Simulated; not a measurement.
**Nudged elastic band run: CH8SeSi3**

Input:

```yaml
crystal:
  periodic: [false, false, false]
  atoms:
    - { symbol: Si, position_ang: [-1.750352, 0.051177, -0.482948] }
    - { symbol: C, position_ang: [0.091568, 0.130556, -0.129461] }
    - { symbol: Si, position_ang: [1.063717, -1.47505, -0.099099] }
    - { symbol: Si, position_ang: [0.728073, 1.555711, 0.872478] }
    - { symbol: Se, position_ang: [1.00678, 1.512451, -1.34905] }
    - { symbol: H, position_ang: [-2.337772, 1.422268, -0.405777] }
    - { symbol: H, position_ang: [-1.993025, -0.518577, -1.842518] }
    - { symbol: H, position_ang: [-2.416095, -0.82838, 0.530383] }
    - { symbol: H, position_ang: [0.476928, -2.394733, 0.927278] }
    - { symbol: H, position_ang: [2.488871, -1.194655, 0.248935] }
    - { symbol: H, position_ang: [0.999757, -2.145184, -1.432843] }
    - { symbol: H, position_ang: [1.91662, 1.336318, 1.73606] }
    - { symbol: H, position_ang: [-0.25487, 2.513298, 1.441262] }
basis:
  gaussian: { orbitals: def2-SVP }
hamiltonian:
  xc: pbe0
  dispersion: d4
neb:
  order_check: false
  images: 9
  f_tol: 0.05
  max_iterations: 19
  final_atoms:
    - { symbol: Si, position_ang: [-1.79603691, 0.01504917, -0.26454646] }
    - { symbol: C, position_ang: [0.07454653, 0.12002053, -0.14529041] }
    - { symbol: Si, position_ang: [1.05150408, -1.48223354, -0.1032422] }
    - { symbol: Si, position_ang: [0.82110425, 1.62474045, 0.64097108] }
    - { symbol: Se, position_ang: [0.82128216, 1.38641785, -1.58581058] }
    - { symbol: H, position_ang: [-2.38248009, 1.38832501, -0.23298974] }
    - { symbol: H, position_ang: [-2.1930279, -0.66700689, -1.53308516] }
    - { symbol: H, position_ang: [-2.32948354, -0.77531271, 0.89064018] }
    - { symbol: H, position_ang: [0.82357839, -2.25610103, -1.36074637] }
    - { symbol: H, position_ang: [0.6026343, -2.31457549, 1.05838403] }
    - { symbol: H, position_ang: [2.50773546, -1.18273207, 0.03895812] }
    - { symbol: H, position_ang: [2.10844013, 1.47730419, 1.36716391] }
    - { symbol: H, position_ang: [-0.08959686, 2.63130453, 1.2442936] }
  initial_path:
    images:
      - { positions_ang: [[-1.750352, 0.051177, -0.482948], [0.091568, 0.130556, -0.129461], [1.063717, -1.47505, -0.099099], [0.728073, 1.555711, 0.872478], [1.00678, 1.512451, -1.34905], [-2.337772, 1.422268, -0.405777], [-1.993025, -0.518577, -1.842518], [-2.416095, -0.82838, 0.530383], [0.476928, -2.394733, 0.927278], [2.488871, -1.194655, 0.248935], [0.999757, -2.145184, -1.432843], [1.91662, 1.336318, 1.73606], [-0.25487, 2.513298, 1.441262]] }
      - { positions_ang: [[-1.74019194, 0.04101131, -0.44702406], [0.09475454, 0.14023856, -0.15411917], [1.05703072, -1.46406715, -0.11299057], [0.74533261, 1.54791935, 0.86119373], [0.9726573, 1.49655934, -1.38555691], [-2.33964805, 1.4177429, -0.40881311], [-2.01676981, -0.56598589, -1.77020754], [-2.37086532, -0.78152134, 0.60459997], [0.39295897, -2.42530416, 0.72997014], [2.36235175, -1.24673991, 0.4181541], [1.17725169, -2.03199278, -1.40874833], [1.95023711, 1.32562716, 1.67735603], [-0.26489956, 2.51171261, 1.41088571]] }
      - { positions_ang: [[-1.73003188, 0.03084563, -0.41110011], [0.09794108, 0.14992112, -0.17877734], [1.05034445, -1.4530843, -0.12688214], [0.76259222, 1.5401277, 0.84990946], [0.93853459, 1.48066769, -1.42206383], [-2.34152411, 1.41321781, -0.41184922], [-2.04051462, -0.61339478, -1.69789707], [-2.32563564, -0.73466269, 0.67881693], [0.30898993, -2.45587533, 0.53266229], [2.23583249, -1.29882482, 0.58737321], [1.35474638, -1.91880157, -1.38465365], [1.98385423, 1.31493632, 1.61865207], [-0.27492912, 2.51012722, 1.38050942]] }
      - { positions_ang: [[-1.71987182, 0.02067994, -0.37517617], [0.10112762, 0.15960368, -0.20343551], [1.04365817, -1.44210145, -0.14077372], [0.77985183, 1.53233605, 0.83862519], [0.90441189, 1.46477603, -1.45857074], [-2.34340016, 1.40869271, -0.41488533], [-2.06425943, -0.66080367, -1.62558661], [-2.28040597, -0.68780403, 0.7530339], [0.2250209, -2.48644649, 0.33535443], [2.10931324, -1.35090974, 0.75659231], [1.53224107, -1.80561035, -1.36055898], [2.01747134, 1.30424549, 1.5599481], [-0.28495868, 2.50854183, 1.35013313]] }
      - { positions_ang: [[-1.70971175, 0.01051425, -0.33925223], [0.10431416, 0.16928623, -0.22809368], [1.03697189, -1.4311186, -0.15466529], [0.79711144, 1.5245444, 0.82734092], [0.87028918, 1.44888437, -1.49507766], [-2.34527622, 1.40416762, -0.41792143], [-2.08800424, -0.70821256, -1.55327615], [-2.23517629, -0.64094538, 0.82725086], [0.14105187, -2.51701765, 0.13804658], [1.98279398, -1.40299465, 0.92581141], [1.70973576, -1.69241913, -1.33646431], [2.05108845, 1.29355465, 1.50124413], [-0.29498824, 2.50695644, 1.31975684]] }
      - { positions_ang: [[-1.69955169, 0.00034857, -0.30332828], [0.10750069, 0.17896879, -0.25275185], [1.03028561, -1.42013575, -0.16855686], [0.81437105, 1.51675275, 0.81605664], [0.83616648, 1.43299272, -1.53158457], [-2.34715227, 1.39964252, -0.42095754], [-2.11174905, -0.75562145, -1.48096568], [-2.18994661, -0.59408672, 0.90146783], [0.05708283, -2.54758882, -0.05926128], [1.85627473, -1.45507956, 1.09503052], [1.88723045, -1.57922792, -1.31236964], [2.08470557, 1.28286381, 1.44254016], [-0.30501779, 2.50537106, 1.28938055]] }
      - { positions_ang: [[-1.71884874, 0.00328869, -0.29557192], [0.10090986, 0.16717914, -0.23125956], [1.03452931, -1.4325553, -0.15549393], [0.81571769, 1.53835029, 0.78103953], [0.83318961, 1.42367774, -1.54242977], [-2.35421784, 1.39737902, -0.38336398], [-2.12800482, -0.73789854, -1.49138958], [-2.217854, -0.63033192, 0.8993023], [0.21038194, -2.48929126, -0.3195583], [1.60554664, -1.62697875, 1.08770122], [2.01133145, -1.49992875, -1.04210409], [2.08945248, 1.32175188, 1.42746491], [-0.26193361, 2.53055775, 1.28036316]] }
      - { positions_ang: [[-1.73814578, 0.00622881, -0.28781555], [0.09431903, 0.15538949, -0.20976728], [1.038773, -1.44497486, -0.142431], [0.81706433, 1.55994783, 0.74602242], [0.83021275, 1.41436277, -1.55327498], [-2.3612834, 1.39511552, -0.34577042], [-2.14426059, -0.72017563, -1.50181347], [-2.24576138, -0.66657712, 0.89713677], [0.36368106, -2.4309937, -0.57985532], [1.35481856, -1.79887793, 1.08037192], [2.13543245, -1.42062958, -0.77183853], [2.09419939, 1.36063996, 1.41238966], [-0.21884942, 2.55574444, 1.27134577]] }
      - { positions_ang: [[-1.75744282, 0.00916893, -0.28005919], [0.0877282, 0.14359983, -0.18827499], [1.04301669, -1.45739442, -0.12936806], [0.81841097, 1.58154537, 0.71100531], [0.82723589, 1.4050478, -1.56412018], [-2.36834896, 1.39285202, -0.30817686], [-2.16051636, -0.70245271, -1.51223737], [-2.27366877, -0.70282231, 0.89497124], [0.51698017, -2.37269614, -0.84015234], [1.10409047, -1.97077712, 1.07304263], [2.25953346, -1.34133041, -0.50157298], [2.0989463, 1.39952804, 1.39731441], [-0.17576523, 2.58093114, 1.26232838]] }
      - { positions_ang: [[-1.77673987, 0.01210905, -0.27230282], [0.08113736, 0.13181018, -0.1667827], [1.04726039, -1.46981398, -0.11630513], [0.81975761, 1.60314291, 0.67598819], [0.82425902, 1.39573282, -1.57496538], [-2.37541452, 1.39058852, -0.2705833], [-2.17677213, -0.6847298, -1.52266126], [-2.30157615, -0.73906751, 0.89280571], [0.67027928, -2.31439858, -1.10044936], [0.85336239, -2.14267631, 1.06571333], [2.38363446, -1.26203124, -0.23130743], [2.10369321, 1.43841611, 1.38223916], [-0.13268104, 2.60611783, 1.25331099]] }
      - { positions_ang: [[-1.79603691, 0.01504917, -0.26454646], [0.07454653, 0.12002053, -0.14529041], [1.05150408, -1.48223354, -0.1032422], [0.82110425, 1.62474045, 0.64097108], [0.82128216, 1.38641785, -1.58581058], [-2.38248009, 1.38832501, -0.23298974], [-2.1930279, -0.66700689, -1.53308516], [-2.32948354, -0.77531271, 0.89064018], [0.82357839, -2.25610103, -1.36074637], [0.6026343, -2.31457549, 1.05838403], [2.50773546, -1.18273207, 0.03895812], [2.10844013, 1.47730419, 1.36716391], [-0.08959686, 2.63130453, 1.2442936]] }
```

Launched with:

```bash
$ dft run input.yaml --threads 2 --pin off --max-ram 3072MiB --backend cpu --events-out ev --progress --plain --runs-dir out
```

Output, in part (warnings, iteration lines, the closing report on the highest movable image, with atoms numbered from 0):

```
NEB end point (image 0): max|allowed force component| = 6.430e-3 eV/Å (the criterion of neb.relax_end_points is 1.000e-2)
NEB end point (image 10): max|allowed force component| = 9.786e-3 eV/Å (the criterion of neb.relax_end_points is 1.000e-2)
NEB iter   1: max|band force component| = 6.123e0 eV/Å  barrier→ = 2.0561 eV  barrier← = 2.0559 eV  Δτ_max = 0.1934 Å  (275 SCF iters)
NEB iter   2: max|band force component| = 2.217e0 eV/Å  barrier→ = 0.4012 eV  barrier← = 0.4011 eV  Δτ_max = 0.0733 Å  (251 SCF iters)
NEB iter   3: max|band force component| = 6.866e-1 eV/Å  barrier→ = 0.1279 eV  barrier← = 0.1277 eV  Δτ_max = 0.0510 Å  (231 SCF iters)
NEB iter   4: max|band force component| = 1.126e-1 eV/Å  barrier→ = 0.1194 eV  barrier← = 0.1192 eV  CI = image 5  Δτ_max = 0.0296 Å  (228 SCF iters)
NEB iter   5: max|band force component| = 6.281e-2 eV/Å  barrier→ = 0.1171 eV  barrier← = 0.1170 eV  CI = image 5  Δτ_max = 0.0506 Å  (222 SCF iters)
NEB iter   6: max|band force component| = 3.911e-2 eV/Å  barrier→ = 0.1156 eV  barrier← = 0.1154 eV  CI = image 5  Δτ_max = 0.0000 Å  (432 SCF iters)
Total energy: -90114.76723695 eV, -3311.6566139747 hartree
Atom 0 at    -1.764415     0.018038    -0.292440 Å, force     0.019600     0.001077     0.000809 eV/Å
Atom 1 at     0.107214     0.140514    -0.172780 Å, force    -0.010786     0.001462    -0.039127 eV/Å
Atom 2 at     1.044493    -1.498451    -0.109705 Å, force    -0.002988     0.001922     0.005519 eV/Å
Atom 3 at     0.801371     1.642971     0.664464 Å, force     0.004407     0.033029     0.030577 eV/Å
Atom 4 at     0.827761     1.478537    -1.564331 Å, force    -0.018951    -0.017636     0.023011 eV/Å
Atom 5 at    -2.362287     1.386612    -0.265656 Å, force    -0.003014     0.002428     0.010343 eV/Å
Atom 6 at    -2.160024    -0.673898    -1.555625 Å, force    -0.003646    -0.003059    -0.006253 eV/Å
Atom 7 at    -2.286840    -0.771344     0.869285 Å, force     0.003456     0.000935    -0.008783 eV/Å
Atom 8 at     0.064363    -2.625043    -0.211713 Å, force    -0.000669    -0.003196     0.002055 eV/Å
Atom 9 at     1.779659    -1.641059     1.186075 Å, force     0.000941    -0.000966     0.000363 eV/Å
Atom 10 at     2.020727    -1.599913    -1.232288 Å, force     0.003065    -0.002763     0.002286 eV/Å
Atom 11 at     2.089332     1.510070     1.393622 Å, force    -0.000028    -0.004232    -0.006270 eV/Å
Atom 12 at    -0.141155     2.598165     1.305791 Å, force     0.008614    -0.009002    -0.014531 eV/Å
Dipole moment:     0.048140     0.078515     0.296513 e Å
```

The forces met the threshold. A vibrational analysis at the climbing image gives one clearly imaginary mode, 151i cm⁻¹: a first-order saddle point.

Final band (atoms are numbered from 1 in the order of the input):

```
image  path coordinate (Å)  energy (kcal/mol)  dihedral Se5–C2–Si3–H11 (°)
    0                 0.00                0.0                          -68
    1                 0.47                0.2                          -57
    2                 0.95                0.9                          -46
    3                 1.42                1.7                          -34
    4                 1.90                2.4                          -21
    5                 2.37                2.7                           -8
    6                 2.85                2.4                            4
    7                 3.34                1.7                           17
    8                 3.82                0.9                           29
    9                 4.30                0.3                           41
   10                 4.78                0.0                           53
```

Run time: 10 min on 2 threads of Arm Neoverse N1, on a shared host, peak memory 0.42 GiB.
